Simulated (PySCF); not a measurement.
Geometry:
| atom | x (Å) | y (Å) | z (Å) |
| --- | --- | --- | --- |
| Ti1 | -0.361 | -0.412 | -1.339 |
| C2 | 0.397 | 0.487 | 0.687 |
| C3 | 1.314 | 1.663 | 0.730 |
| C4 | -1.024 | 0.522 | 0.697 |
| C5 | -1.509 | -0.803 | 0.641 |
| C6 | -0.390 | -1.676 | 0.613 |
| C7 | 0.778 | -0.883 | 0.649 |
| H8 | 2.281 | 1.428 | 0.265 |
| H9 | 1.499 | 1.958 | 1.776 |
| H10 | 0.877 | 2.525 | 0.206 |
| H11 | -1.635 | 1.422 | 0.722 |
| H12 | -2.554 | -1.102 | 0.588 |
| H13 | -0.428 | -2.761 | 0.541 |
| H14 | 1.801 | -1.252 | 0.626 |
| I15 | 1.961 | -0.627 | -2.466 |
| I16 | -1.290 | 1.771 | -2.376 |
| I17 | -1.745 | -2.259 | -2.500 |

PySCF 2.14 calculation with geometry from PBE0-D3(BJ)/def2-SVP and GIAO B3LYP/pcSseg-1 (pcSseg-2 on Ti, def2-TZVP on I) shieldings; equivalent nuclei averaged, scalar relativity only through the core potential, gas phase, one conformer.

Referencing at the same level of theory: 13C and 1H vs TMS; 49Ti vs TiCl4.

| atoms | nucleus | count | δ (ppm) |
| --- | --- | --- | --- |
| H11/H14 | 1H | 2 | 7.04 |
| C3 | 13C | 1 | 22.2 |
| Ti1 | 49Ti | 1 | ? |
| C4/C7 | 13C | 2 | ? |
| H8/H9/H10 | 1H | 3 | 2.32 |
| C5/C6 | 13C | 2 | 125.1 |
| H12/H13 | 1H | 2 | 6.67 |
| C2 | 13C | 1 | 143.5 |

**Question.** Estimate the values marked ?.

**Answer.** 
- C4/C7: 124.2 ppm, carbon bonded to 2 C, Ti, H
- Ti1: 369 ppm, Ti bonded to 5 C, 3 I

I is described by an effective core potential, so it has no shielding of its own here; spin–orbit effects on the atoms bonded to it, which can be large, are absent, and the values of these neighbours are rough. Shifts are as computed, not scaled to solution data. Of 1313 compounds with measured shifts, 239 miss one by over three times the rms of a fit or turn the order of signals round; such compounds aren't used in these exercises.

Time and hardware: the PySCF run behind this (17 atoms in its input) took 60 s of wall time on 2 threads of AMD EPYC 9R45, with a peak memory of 3.1 GiB. The host was shared, so the time is rough.
